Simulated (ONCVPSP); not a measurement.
## europium (Eu): ONCV pseudisation with PBEsol, scalar-relativistic reference atom.

ONCVPSP 4.0.1 input, shortened (lines: element, Z, core and valence counts, functional; n l f; lmax; l rc ep ncon nbas qcut; lloc lpopt rc5 dvloc0; l nproj debl; icmod fcfact rcfact), PBEsol, scalar-relativistic:

```
  Eu 63.00   10    4  -116133      upf
    1    0    2.00
    2    0    2.00
    2    1    6.00
    3    0    2.00
    3    1    6.00
    3    2   10.00
    4    0    2.00
    4    1    6.00
    4    2   10.00
    4    3    6.00
    5    0    2.00
    5    1    6.00
    5    2    1.00
    6    0    2.00
    3
    0    2.25    0.00    4    6    6.00
    1    2.15    0.00    5    8    5.70
    2    3.20    0.00    4    9    5.10
    3    3.40    0.02    4    8    3.20
    4    4    2.10    3.00
    0    2    3.70
    1    2    0.50
    2    1    0.90
    3    1    3.00
    1    0.55    0.00
```

(1) Is a potential produced?

Results:

(1) No. ONCVPSP 4.0.1 stopped with "test_data: must have ncon+3 <= nbas <= ncon+5, l= 0": the input breaks a rule of the program on the basis size: nbas must lie between ncon + 3 and ncon + 5.

The ONCVPSP run behind this lasted 0.01 s of wall time on one thread (processor not recorded).
